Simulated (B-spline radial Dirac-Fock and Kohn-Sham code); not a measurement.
**X-ray scattering factor of Er⁷⁺**

System: the Er⁷⁺ ion in the configuration [Kr] 4d10 4f10 5s2 5p3.

The run's input, task.json:

```json
{"items": [{
  "Z": 68,
  "q": 7,
  "cfg": [[1, 0, 2], [2, 0, 2], [2, 1, 6], [3, 0, 2], [3, 1, 6], [3, 2, 10], [4, 0, 2], [4, 1, 6], [4, 2, 10], [4, 3, 10], [5, 0, 2], [5, 1, 3]],
  "A": 166,
  "rrms": 5.2516,
  "do": ["scatter"],
  "s": [0.0, 0.08, 0.1, 0.13, 0.16, 0.2, 0.24, 0.3, 0.37, 0.47, 0.58, 0.72, 0.89, 1.1, 1.37, 1.7, 2.1, 2.61, 3.24, 4.02, 4.98, 6.18, 7.67],
  "pz": [0, 0.1, 0.2, 0.3, 0.4, 0.5, 0.6, 0.8, 1.0, 1.2, 1.4, 1.6, 1.8, 2.0, 2.5, 3.0, 4.0, 5.0, 7.0, 10.0, 15.0, 20.0, 30.0, 40.0, 60.0, 100.0],
  "hv_scatter": [1000, 2000, 10000, 17479.3, 30000, 50000, 200000, 1000000]
}]}
```

Command: `python xray_run.py task.json out`

Calculated with a B-spline atomic structure program, using configuration-average Dirac-Fock orbitals. f₀ is the Fourier transform of the spherical electron density, S the Waller-Hartree incoherent function, and s = sin θ/λ.

| s (Å⁻¹) | f₀ | S |
| --- | --- | --- |
| 0 | 61.000 | 0.000 |
| 0.08 | 59.980 | 1.042 |
| 0.1 | 59.425 | 1.588 |
| 0.13 | 58.397 | 2.564 |
| 0.16 | 57.163 | 3.679 |
| 0.2 | 55.261 | 5.285 |
| 0.24 | 53.150 | 6.934 |
| 0.3 | 49.773 | 9.341 |
| 0.37 | 45.793 | 11.936 |
| 0.47 | 40.468 | 15.245 |
| 0.58 | 35.378 | 18.488 |
| 0.72 | 30.053 | 22.194 |
| 0.89 | 25.061 | 26.177 |
| 1.1 | 20.729 | 30.477 |
| 1.37 | 17.275 | 35.234 |
| 1.7 | 14.615 | 39.803 |
| 2.1 | 11.986 | 43.701 |
| 2.61 | 9.056 | 47.128 |
| 3.24 | 6.613 | 50.144 |
| 4.02 | 5.147 | 52.805 |
| 4.98 | 4.228 | 55.070 |
| 6.18 | 3.271 | 56.924 |
| 7.67 | 2.309 | 58.280 |

f₀ starts at the number of electrons, 61, and has fallen to half at s ≈ 0.71 Å⁻¹. The sum of ⟨r²⟩ over the electrons is 22.08 bohr².
